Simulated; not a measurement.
Values are calculated unless marked as measured or tabulated.
Correlation energies from several functionals, in hartree. Species: Rn [Rn]; Zn [Ar] 3d10 4s2; N4+ [He] 2s1; Ac+ [Rn] 7s2. Code: a radial shooting solver on a logarithmic mesh with Libxc functionals. Model: non-relativistic Kohn-Sham, LDA (Slater exchange, Perdew-Wang correlation), spin-polarised, spherical densities, point nucleus. Every spin shell is full or empty, so the densities are truly spherical. Functionals are evaluated on that one density, not self-consistently.

functional       Rn       Zn        N4+      Ac+
PW92        -8.9914  -2.6528   -0.21435  -9.2526
Wigner      -4.6460  -1.5848   -0.11384  -4.7475
Chachiyo    -8.8946  -2.6118   -0.21072  -9.1554
PBEsol      -5.9519  -1.6076  -0.073729  -6.1117
LYP         -4.6689  -1.4306  -0.074459  -4.7862
P86         -5.9812  -1.5946  -0.065564  -6.1489
OP (B88)    -4.5792  -1.3756  -0.078147  -4.6909
TPSS        -5.3197  -1.4048  -0.055099  -5.4600
SCAN        -5.3474  -1.4257  -0.055980  -5.5129
r2SCAN      -5.3677  -1.4347  -0.056080  -5.5333
B95         -6.6063  -1.6755  -0.077057  -6.8207
Tao-Mo      -5.2030  -1.3356  -0.039703  -5.3448

Cost: 4 timed runs behind this took 0.08 to 0.35 s of wall time each, on one thread (processor not recorded).
